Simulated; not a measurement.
The numbers below are computed, except where a source is named.
Cm70+, 26 electrons, occupied as [Ar] 3d8. Level of theory: scalar-relativistic Kohn-Sham, SCAN, spin-polarised, spherical densities, finite nucleus; open shells are filled with parallel spins first (spin-orbit coupling, left out, can overturn this in heavy ions); meta-GGA in the generalised Kohn-Sham scheme; Fermi nuclear charge, rms radius 5.8153 fm (a radial shooting solver on a logarithmic mesh with Libxc functionals).

Unscreened Slater integrals over Kohn-Sham orbitals (eV). They are taken over the spin-up orbitals.

integral    value
F0(3d,3d)  196.54
F2(3d,3d)  101.30
F4(3d,3d)  65.459
F0(3d,3p)  183.80
F2(3d,3p)  88.316
G1(3d,3p)  95.165
G3(3d,3p)  63.484
F0(3d,3s)  186.64
G2(3d,3s)  78.708
F0(3p,3p)  176.66
F2(3p,3p)  87.905
F0(3p,3s)  178.66
G1(3p,3s)  116.56
F0(3s,3s)  181.13

Derived for the open shells (J is the average intra-shell exchange parameter used in DFT+U). 3d: Racah B = F2/49 - 5 F4/441 = 1.325 eV, C = 35 F4/441 = 5.195 eV, C/B = 3.92, F4/F2 = 0.646, J = (F2 + F4)/14 = 11.91 eV.

Time and hardware: the run behind this took 0.13 s (wall time) on one thread (processor not recorded).
